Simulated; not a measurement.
Reactions of H6SSi3, SMILES `[SiH3][SiH]1[SiH2]S1`.

Gas-phase electronic energies from the program, PBE0-D4/def2-TZVP geometries. CCSD(T)/CBS adds triple-zeta CCSD(T) − MP2 to the extrapolated MP2 energy (def2 sets, frozen cores). This one scheme is used for every species. Double bonds are as drawn, so ΔE can hold a change between cis and trans. For Ga, Ge outer-core shells are correlated without core-valence functions, which leaves a few kJ/mol of doubt a bond. Scalar relativity is left out up to krypton. One conformer a species, not always the lowest.

```csv
reaction,CCSD(T)/CBS(def2) (kJ/mol)
`[SiH3][SiH]1[SiH2]S1` + `O/C=C/[SiH2]Cl` → `O[SiH]1[SiH2]S1` + `[SiH3]/C=C\[SiH2]Cl`,-121
`[SiH3][SiH]1[SiH2]S1` + `N[CH2][GaH][OH]` → `[OH][GaH][CH2][SiH3]` + `N[SiH]1[SiH2]S1`,-159
`[SiH3][SiH]1[SiH2]S1` + `[F][GaH][Cl]` → `[F][Ga]([SiH3])[Cl]` + `[SiH2]1[SiH2]S1`,-17
`[SiH3][SiH]1[SiH2]S1` + `C[O][GeH2][SH]` → `[SiH3][O][GeH2][SH]` + `C[SiH]1[SiH2]S1`,?
`[SiH3][SiH]1[SiH2]S1` + `N[SiH2]C(F)[SiH3]` → `N[SiH]1[SiH2]S1` + `FC([SiH3])[SiH2][SiH3]`,8
`[SiH3][SiH]1[SiH2]S1` + `N[Si](O)(F)F` → `N[Si](F)(F)[SiH3]` + `O[SiH]1[SiH2]S1`,50
`[SiH3][SiH]1[SiH2]S1` + `C[SiH2]O` → `C[SiH2]O[SiH3]` + `[SiH2]1[SiH2]S1`,?
```

Task: Fill in the missing values. (An estimate is asked.)

Result: Computed: `[SiH3][SiH]1[SiH2]S1` + `C[O][GeH2][SH]` → `[SiH3][O][GeH2][SH]` + `C[SiH]1[SiH2]S1`: -189.0 kJ/mol; `[SiH3][SiH]1[SiH2]S1` + `C[SiH2]O` → `C[SiH2]O[SiH3]` + `[SiH2]1[SiH2]S1`: -92.9 kJ/mol.

Largest T1 diagnostic: 0.014, for `[SiH3][SiH]1[SiH2]S1`.

Wall times of runs on species here (4 to 14 atoms): PBE0-D4/def2-TZVP relaxation (19 runs), 6 s to 1.8 min each on 2 to 4 threads, plus one NVIDIA H100 GPU for 2 of the runs; PBE0-D4/def2-TZVP vibrational analysis (11 runs), 36 s to 6.1 min each on 2 to 4 threads. They ran on various AMD EPYC, Arm Neoverse and Intel Xeon processors (where recorded). Some hosts and some GPUs were shared, so the times are rough. The program was a development build.
